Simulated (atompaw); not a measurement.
## How hard is this oxygen (O) PAW (atompaw) potential?

```
Element                 : oxygen
Generator               : atompaw 4.2.0.5
Type                    : PAW
Functional              : PBEsol
Relativity              : scalar-relativistic
Frozen core             : [He]
Valence charge          : 6
Reference configuration : 2s2 2p4
Partial waves           : 2s (bound): rc 1.70 bohr; 2s channel at -1.1 Ry: rc 1.70 bohr; 2p (bound): rc 1.70 bohr; 2p channel at 1.15 Ry: rc 1.70 bohr
Local potential         : vpsmatchnc scheme with l = 2 at 1 Ry, radius 1.40 bohr
Core correction         : smooth core density matched at 1.65 bohr
Augmentation charge     : sinc compensation charge, radius 1.25 bohr; PAW radius 1.70 bohr; waves and projectors: custom polynom2 7 10 vanderbiltortho
```

The pseudo-atom Hamiltonian at the reference potential is diagonalised in spherical Bessel functions j_l(qr) that vanish at 20 bohr, with q² up to the cutoff. All-electron valence levels (Ry): 2s -1.7499, 2p -0.6596.

**Question.** How do the lowest levels (Ry) of each channel move with the cutoff, and are there ghosts?

**Answer.**

```tsv
cutoff (Ry)	s #1	p #1	d #1	d #2	f #1	Σ f·Δε (mRy)
8	-1.6991	-0.3336	0.0790	0.1882	0.1203	1405.4
12	-1.7426	-0.5815	0.0790	0.1882	0.1203	326.9
15	-1.7477	-0.6435	0.0790	0.1882	0.1203	68.8
21	-1.7499	-0.6587	0.0790	0.1882	0.1203	3.5
25	-1.7499	-0.6595	0.0790	0.1882	0.1203	0.4
35	-1.7499	-0.6595	0.0790	0.1882	0.1203	0.2
400	-1.7499	-0.6596	0.0790	0.1882	0.1203	0.0
```

Result: no extra level below or beside the all-electron valence levels (s, p, d, f tested); 10 mRy is reached at 21 Ry and 1 mRy at 25 Ry.

Time and hardware: the atompaw run behind this took 1.1 s of wall time on one thread (processor not recorded).
